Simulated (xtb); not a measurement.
xtb input (GFN1-xTB):

```bash
xtb mol.xyz --gfn 1 --opt tight --chrg 0 --uhf 0
```
mol.xyz:
```
7

C      1.23448314     0.05287386    -0.04170676
C     -0.00215821    -0.19324077     0.36534248
O     -1.09840245     0.16637655    -0.36650046
H      1.43068242     0.55386564    -0.97988651
H      2.07052958    -0.24969872     0.56997192
H     -0.20832812    -0.69551305     1.30547308
H     -1.89961387    -0.09746483     0.09463082
```

End of the output:

```
 * 6 selected distances

     #   Z          #   Z                                           value/Å
     1   6 C        2   6 C                                       1.3237056
     2   6 C        3   8 O                                       1.3625354 (max)
     1   6 C        4   1 H                                       1.0801671
     1   6 C        5   1 H                                       1.0784708
     2   6 C        6   1 H                                       1.0913228
     3   8 O        7   1 H                                       0.9644829 (min)

 * 4 distinct bonds (by element types)

   Z      Z             #   av. dist./Å        max./Å        min./Å
   1 H    6 C           3     1.0833202     1.0913228     1.0784708
   6 C    6 C           1     1.3237056     1.3237056     1.3237056
   1 H    8 O           1     0.9644829     0.9644829     0.9644829
   6 C    8 O           1     1.3625354     1.3625354     1.3625354

optimized geometry written to: xtbopt.xyz

           -------------------------------------------------
          | TOTAL ENERGY              -11.046815970486 Eh   |
          | GRADIENT NORM               0.000177434173 Eh/α |
          | HOMO-LUMO GAP               5.352361950234 eV   |
           -------------------------------------------------

------------------------------------------------------------------------
------------------------------------------------------------------------
 total:
 SCF:
 ANC optimizer:
```
